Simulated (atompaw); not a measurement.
## Pseudopotential generation for lutetium: PAW (atompaw), PBE, scalar-relativistic.

Input for atompaw 4.2.0.5:

```
Lu 71
GGA-PBE scalarrelativistic loggrid 2001 logderivrange -7 5 301
6 6 5 4 0 0
6 0 1.5
6 1 0.5
5 2 1
0 0 0
c
c
c
c
v
v
c
c
c
v
v
c
c
v
v
3
2.30 1.95 1.80 1.85
n
n
y
0.2
n
y
-0.4
n
custom polynom vanderbiltortho sinc
4 0 troulliermartins
1.85
2.30
1.50
2.30
2.30
1.95
0.65
0.65
PWSCFOUT
UPFDX 0.0125d0 UPFXMIN -7.d0 UPFZMESH 71.d0
END
```

Command:

```bash
atompaw < Lu.input > Lu.log
```

Output (summary file):

```
[... start of the log left out ...]
         rc =    2.3103013604959863
        irc =         1481
   rc_shape =    1.9616251395366568
    rc_vloc =    1.8075466024889932
    rc_core =    1.8575122713424088
   Vloc: Norm-conserving Troullier-Martins with l= 4;e=   0.0000E+00
   Projector type: polynomial pseudization + Vanderbilt ortho.
   Sinc^2 compensation charge shape zeroed at   1.9616E+00

 Number of basis functions     8
 No.   n  nodes  l      Energy         Cp coeff         Occ
  1    5    4    0   -0.4542648E+01  0.4877222E+00  0.2000000E+01
  2    6    5    0   -0.3748507E+00  0.1148691E+02  0.1500000E+01
  3    5    3    1   -0.2381663E+01  0.1307891E+01  0.6000000E+01
  4    6    4    1   -0.1233308E+00  0.7305763E+02  0.5000000E+00
  5    5    2    2   -0.1698349E+00 -0.6058013E+02  0.1000000E+01
  6  999    3    2    0.2000000E+00 -0.6203320E+01  0.0000000E+00
  7    4    0    3   -0.7616493E+00 -0.9198615E+04  0.1400000E+02
  8  999    1    3   -0.4000000E+00 -0.6350393E+04  0.0000000E+00

 Eigenvalues of overlap operator (in the basis of projectors):
    1       -1.91995823E+00
    2        4.58469070E-01
    3        7.12292031E-01
    4        8.14774245E-01
    5        5.83944344E+01
    6        2.77515493E+02
    7        2.55600490E+03
    8        8.97995754E+08

The overlap operator has at least one negative eigenvalue!
It might be not positive definite...
Program is stopping.
This probably means that your projectors are too similar
or that your PAW basis is incomplete.
Advice: try to change your input parameters (f.i. : reference energies).
```

The run stopped because the overlap operator built from these waves and projectors is not positive definite.

The run took about 19 s on one core of a shared server CPU.
